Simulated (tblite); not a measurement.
Record of a relaxation.

C₆H₁₃AsSi.
Bonds: C1–C2, C2–C3 (triple), C3–Si4, Si4–As5, As5–C6, C6–C7, C6–C8. Hydrogens: H9, H10, H11 on C1; H12, H13 on Si4; H14 on As5; H15 on C6; H16, H17, H18 on C7; H19, H20, H21 on C8.

Computed with GFN2-xTB (tblite), gas phase: L-BFGS steps from a force-field or distance-geometry start until the largest atomic force falls under 0.01 eV/Å. 8 of its 54 geometries are shown.

Step 0: E = -639.4273 eV, largest atomic force 2.988 eV/Å
```
atom  x, y, z in Å  |  force x, y, z in eV/Å
C1      5.035    0.466    1.013   -0.667   0.130  -0.084
C2      3.690    0.358    0.409    2.729   0.200   1.201
C3      2.607    0.255   -0.067   -1.300  -0.112  -0.724
Si4     0.943    0.124   -0.813   -0.527  -0.188   0.353
As5    -0.658    0.523    0.840    0.258  -0.326   0.310
C6     -2.162   -0.218   -0.234   -0.075   0.053  -0.015
C7     -2.643    0.824   -1.246   -0.206   0.085   0.062
C8     -3.283   -0.624    0.712   -0.580  -0.190   0.049
H9      5.559    1.337    0.575   -0.220  -0.484   0.256
H10     5.600   -0.457    0.812   -0.170   0.378   0.079
H11     4.928    0.607    2.108    0.127  -0.074  -0.638
H12     0.801    1.098   -1.886    0.074   0.189  -0.308
H13     0.761   -1.238   -1.333    0.110  -0.073  -0.171
H14    -0.364   -0.848    1.523   -0.052   0.469  -0.213
H15    -1.811   -1.112   -0.775   -0.141   0.123   0.047
H16    -2.988    1.742   -0.709    0.247  -0.629  -0.480
H17    -3.484    0.413   -1.837    0.344   0.328   0.245
H18    -1.825    1.084   -1.940   -0.383   0.018   0.260
H19    -3.659    0.251    1.287    0.225  -0.545  -0.367
H20    -4.126   -1.061    0.133    0.360   0.276   0.412
H21    -2.931   -1.391    1.426   -0.152   0.372  -0.273
```

Step 8: E = -639.5565 eV, largest atomic force 0.119 eV/Å
```
atom  x, y, z in Å  |  force x, y, z in eV/Å
C1      5.026    0.467    1.014    0.057  -0.003   0.016
C2      3.712    0.355    0.420   -0.030  -0.002  -0.024
C3      2.623    0.258   -0.087    0.114   0.006   0.029
Si4     0.928    0.117   -0.793   -0.022  -0.014   0.015
As5    -0.655    0.522    0.870   -0.004  -0.025  -0.092
C6     -2.166   -0.220   -0.223   -0.113  -0.004  -0.037
C7     -2.644    0.813   -1.237   -0.021   0.046  -0.018
C8     -3.300   -0.634    0.705   -0.023   0.011   0.032
H9      5.557    1.319    0.588   -0.019  -0.017   0.008
H10     5.600   -0.439    0.817   -0.012   0.023   0.014
H11     4.940    0.607    2.092    0.001  -0.006  -0.025
H12     0.818    1.091   -1.895    0.024   0.008  -0.023
H13     0.787   -1.238   -1.364    0.050   0.020  -0.039
H14    -0.362   -0.815    1.511    0.018   0.013   0.039
H15    -1.828   -1.107   -0.771    0.031  -0.017   0.025
H16    -2.980    1.719   -0.731   -0.012   0.020   0.046
H17    -3.479    0.431   -1.827    0.012  -0.023   0.020
H18    -1.843    1.089   -1.925    0.013  -0.025   0.005
H19    -3.658    0.229    1.268   -0.035   0.007   0.007
H20    -4.140   -1.055    0.150    0.022   0.001   0.004
H21    -2.943   -1.379    1.418   -0.051  -0.019  -0.002
```

Step 15: E = -639.5645 eV, largest atomic force 0.120 eV/Å
```
atom  x, y, z in Å  |  force x, y, z in eV/Å
C1      5.037    0.467    1.017    0.045   0.003   0.017
C2      3.727    0.353    0.420   -0.033  -0.007  -0.023
C3      2.643    0.258   -0.098    0.029   0.003   0.052
Si4     0.946    0.114   -0.798   -0.063  -0.017  -0.057
As5    -0.662    0.520    0.845    0.083   0.085   0.019
C6     -2.187   -0.225   -0.219   -0.020  -0.014   0.001
C7     -2.655    0.813   -1.230   -0.007   0.002  -0.016
C8     -3.323   -0.634    0.709   -0.021  -0.018   0.023
H9      5.563    1.321    0.591    0.025   0.001   0.007
H10     5.612   -0.438    0.825    0.019   0.003   0.000
H11     4.946    0.607    2.094    0.003   0.005   0.008
H12     0.844    1.087   -1.903    0.009   0.038  -0.008
H13     0.834   -1.228   -1.406    0.013  -0.012   0.005
H14    -0.353   -0.790    1.528   -0.007  -0.033   0.009
H15    -1.839   -1.113   -0.759   -0.040  -0.049  -0.033
H16    -2.985    1.720   -0.719   -0.009  -0.018   0.001
H17    -3.488    0.435   -1.825   -0.019   0.006   0.009
H18    -1.847    1.082   -1.913    0.002   0.004  -0.004
H19    -3.686    0.228    1.270   -0.005  -0.001  -0.007
H20    -4.159   -1.058    0.151   -0.010   0.023  -0.030
H21    -2.977   -1.385    1.421    0.005  -0.003   0.030
```

Step 23: E = -639.5674 eV, largest atomic force 0.024 eV/Å
```
atom  x, y, z in Å  |  force x, y, z in eV/Å
C1      5.045    0.467    1.018    0.016   0.002   0.006
C2      3.734    0.351    0.418    0.000   0.004   0.001
C3      2.645    0.257   -0.089    0.017   0.001   0.012
Si4     0.953    0.112   -0.812   -0.004  -0.003  -0.003
As5    -0.655    0.523    0.831    0.001   0.014  -0.003
C6     -2.194   -0.231   -0.217   -0.006  -0.008   0.000
C7     -2.662    0.810   -1.228   -0.007  -0.011   0.003
C8     -3.332   -0.635    0.713   -0.009   0.008   0.000
H9      5.576    1.321    0.596   -0.006   0.007  -0.008
H10     5.625   -0.436    0.829   -0.006  -0.009  -0.003
H11     4.952    0.608    2.095   -0.006  -0.002   0.004
H12     0.860    1.100   -1.907    0.010  -0.003   0.012
H13     0.858   -1.230   -1.423    0.001   0.013   0.001
H14    -0.351   -0.781    1.531    0.006  -0.020  -0.011
H15    -1.861   -1.125   -0.759    0.003  -0.005  -0.011
H16    -2.991    1.715   -0.712    0.005  -0.008  -0.005
H17    -3.498    0.436   -1.820   -0.004  -0.003   0.002
H18    -1.853    1.078   -1.910   -0.021   0.002   0.002
H19    -3.698    0.229    1.270    0.012   0.013   0.005
H20    -4.166   -1.052    0.146   -0.005  -0.004   0.003
H21    -2.994   -1.386    1.428    0.001   0.014  -0.008
```

Step 30: E = -639.5684 eV, largest atomic force 0.034 eV/Å
```
atom  x, y, z in Å  |  force x, y, z in eV/Å
C1      5.051    0.468    1.020   -0.001   0.000   0.004
C2      3.740    0.353    0.421   -0.010  -0.004   0.004
C3      2.648    0.257   -0.078    0.002  -0.002  -0.006
Si4     0.959    0.113   -0.810   -0.001   0.002  -0.034
As5    -0.656    0.519    0.824   -0.018  -0.008   0.001
C6     -2.198   -0.237   -0.221    0.016   0.010   0.008
C7     -2.671    0.804   -1.228   -0.001   0.000  -0.004
C8     -3.336   -0.629    0.713    0.009  -0.004   0.001
H9      5.580    1.322    0.597    0.005  -0.002   0.003
H10     5.628   -0.437    0.829    0.007   0.003   0.001
H11     4.955    0.608    2.097    0.015   0.003   0.006
H12     0.877    1.108   -1.900    0.004  -0.002   0.005
H13     0.866   -1.226   -1.429    0.004   0.016   0.005
H14    -0.346   -0.789    1.514   -0.002  -0.020   0.010
H15    -1.871   -1.133   -0.763    0.005   0.012   0.002
H16    -2.995    1.708   -0.708   -0.011  -0.004  -0.010
H17    -3.510    0.429   -1.815   -0.007   0.013  -0.007
H18    -1.868    1.077   -1.915   -0.003  -0.010  -0.012
H19    -3.691    0.241    1.268   -0.002  -0.010  -0.007
H20    -4.173   -1.045    0.151   -0.007   0.011   0.021
H21    -2.999   -1.378    1.431   -0.002  -0.001   0.008
```

Step 38: E = -639.5691 eV, largest atomic force 0.019 eV/Å
```
atom  x, y, z in Å  |  force x, y, z in eV/Å
C1      5.056    0.468    1.024    0.000   0.000   0.002
C2      3.743    0.353    0.428    0.002  -0.001   0.002
C3      2.651    0.255   -0.073    0.005   0.004   0.002
Si4     0.964    0.118   -0.813    0.011  -0.002  -0.015
As5    -0.657    0.509    0.821   -0.003   0.000   0.005
C6     -2.203   -0.240   -0.225    0.008   0.011   0.004
C7     -2.680    0.800   -1.232   -0.002   0.004  -0.007
C8     -3.337   -0.625    0.717    0.003  -0.002  -0.001
H9      5.585    1.322    0.599   -0.006   0.000  -0.003
H10     5.633   -0.436    0.831   -0.002  -0.001   0.002
H11     4.967    0.609    2.101    0.000  -0.002   0.000
H12     0.893    1.119   -1.898   -0.006  -0.006   0.010
H13     0.875   -1.219   -1.436    0.002   0.012  -0.005
H14    -0.346   -0.805    1.503   -0.008   0.001  -0.007
H15    -1.875   -1.136   -0.767   -0.018   0.000   0.006
H16    -3.003    1.704   -0.712    0.006   0.006  -0.004
H17    -3.523    0.427   -1.813   -0.007  -0.012   0.000
H18    -1.883    1.070   -1.925    0.011  -0.003   0.000
H19    -3.685    0.250    1.268    0.002  -0.009   0.004
H20    -4.181   -1.038    0.163   -0.001   0.000   0.002
H21    -3.002   -1.373    1.438    0.004   0.002   0.002
```

Step 45: E = -639.5694 eV, largest atomic force 0.011 eV/Å
```
atom  x, y, z in Å  |  force x, y, z in eV/Å
C1      5.059    0.468    1.027   -0.005   0.000  -0.002
C2      3.744    0.352    0.434    0.001   0.000  -0.002
C3      2.654    0.257   -0.071   -0.005   0.000   0.002
Si4     0.969    0.120   -0.815    0.002  -0.001  -0.003
As5    -0.657    0.504    0.819   -0.001  -0.007   0.006
C6     -2.206   -0.238   -0.225    0.007  -0.004   0.003
C7     -2.684    0.798   -1.235    0.001   0.000   0.000
C8     -3.337   -0.622    0.721   -0.003   0.002   0.005
H9      5.584    1.321    0.599    0.002  -0.002   0.003
H10     5.636   -0.436    0.833   -0.001   0.001   0.001
H11     4.973    0.609    2.105   -0.005  -0.001  -0.003
H12     0.896    1.125   -1.895   -0.003   0.002   0.006
H13     0.880   -1.212   -1.446    0.003   0.000  -0.006
H14    -0.351   -0.815    1.494    0.000   0.009  -0.006
H15    -1.885   -1.137   -0.766    0.008  -0.004  -0.004
H16    -3.003    1.706   -0.721    0.001   0.001   0.002
H17    -3.530    0.421   -1.811   -0.002   0.004  -0.006
H18    -1.887    1.062   -1.931    0.002  -0.007  -0.005
H19    -3.682    0.252    1.274   -0.006   0.006   0.007
H20    -4.184   -1.035    0.171   -0.002   0.001   0.000
H21    -2.999   -1.369    1.440    0.006  -0.002   0.000
```

Step 53: E = -639.5696 eV, largest atomic force 0.009 eV/Å
```
atom  x, y, z in Å  |  force x, y, z in eV/Å
C1      5.058    0.467    1.028   -0.003   0.000   0.001
C2      3.744    0.352    0.434    0.002   0.001  -0.001
C3      2.653    0.257   -0.069   -0.001  -0.001  -0.004
Si4     0.969    0.121   -0.816    0.000   0.006   0.004
As5    -0.657    0.502    0.818    0.004  -0.007  -0.004
C6     -2.208   -0.238   -0.225    0.005  -0.003   0.003
C7     -2.685    0.796   -1.238    0.005  -0.001   0.002
C8     -3.337   -0.620    0.724   -0.001  -0.002   0.002
H9      5.585    1.321    0.601   -0.003   0.001  -0.001
H10     5.636   -0.436    0.834   -0.004  -0.002   0.000
H11     4.971    0.608    2.105   -0.003  -0.002   0.002
H12     0.894    1.132   -1.890    0.000   0.004  -0.002
H13     0.886   -1.208   -1.456   -0.001   0.003   0.000
H14    -0.352   -0.818    1.488    0.001   0.003   0.004
H15    -1.886   -1.139   -0.764   -0.003  -0.003   0.000
H16    -2.999    1.707   -0.725    0.001   0.001  -0.004
H17    -3.533    0.421   -1.812    0.001   0.001   0.005
H18    -1.887    1.054   -1.936    0.001   0.001  -0.003
H19    -3.681    0.254    1.279    0.003   0.006  -0.005
H20    -4.186   -1.032    0.177   -0.004   0.000  -0.001
H21    -2.996   -1.367    1.442   -0.001  -0.005   0.003
```

Task: Summarise the path.

Result: The energy falls by 0.1422 eV from step 0 to step 53; nine tenths of that is first reached at step 8. It rises by more than 0.2 meV at step 1. The largest force goes from 2.988 to 0.009 eV/Å. Among the bonds As5–H14 changes most, from 1.560 to 1.512 Å; the atoms move by 0.067 Å rms after alignment.

What follows is the cost of the whole relaxation. Hardware: Arm Neoverse N1, one thread, no GPU (shared host). Cost: 0.8 s of wall time.
